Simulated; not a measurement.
Two isomers of CH6BNSi: A = `N=CB[SiH3]`, B = `B1NC[SiH2]1`.

Program: an electronic-structure code. Geometries: PBE0-D4/def2-TZVP. ΔE: electronic, gas phase. CCSD(T)/CBS is the MP2 limit (def2-TZVPP, def2-QZVPP) plus CCSD(T) − MP2 in def2-TZVPP, frozen cores. Functionals use def2-TZVPP. B3LYP here is the variant with VWN-RPA as its local correlation; programs differ in this. Each species was taken in one conformer, which may not be the lowest. Close contacts that the SMILES don't draw, and that count in the energies: Si···N 2.39 Å in `B1NC[SiH2]1`.

Task: Which isomer does CCSD(T)/CBS put lower? Give the gap. (Best estimate.)

Result: the program gave: B, by 40.4 kcal/mol.

Task: Give E(B) − E(A) in kcal/mol with B2PLYP, PBE-D4, B3LYP-D4, HF/def2-TZVPP, LDA (SPW92), MP2/def2-TZVPP, PBE0-D4. (An estimate is asked.)

Result: The calculation gave: B2PLYP -38.6, PBE-D4 -41.7, B3LYP-D4 -37.6, HF/def2-TZVPP -31.4, LDA (SPW92) -50.8, MP2/def2-TZVPP -42.9, PBE0-D4 -43.4. None reverses the order clearly.

Task: Does the order hold for the free energy at 298.15 K (harmonic terms from PBE0-D4)? (Best estimate.)

Result: the program gave: Yes: G(B) − G(A) = -33.9 kcal/mol, for one conformer each. Modes under 60 cm⁻¹, often nearly free rotors, make the harmonic entropy too high.

Largest T1 diagnostic: 0.014.

From PBE to PBE0 (25 % exact exchange), in def2-TZVPP and without D4, E(B) − E(A) moves by −1.9 kcal/mol. The D4 term adds −0.9 kcal/mol with B3LYP and −0.4 kcal/mol with PBE0; it sums over pairs of atoms, weighted by their polarisabilities, and B3LYP, whose exchange is more repulsive, gets the larger term.

Wall-clock times of runs on species here (10 atoms): PBE0-D4/def2-TZVPP single point (2 runs), 3.5 to 5.5 s each; B3LYP-D4/def2-TZVPP single point (2 runs), 5.5 to 8.5 s each; PBE0-D4/def2-TZVP relaxation (2 runs), 22 s to 2.4 min each; PBE0-D4/def2-TZVP vibrational analysis (2 runs), 2.5 to 4 min each. They ran on 2 threads of Arm Neoverse N1 or Arm Neoverse V1. The hosts were shared, so the times are rough. The program was a development build.
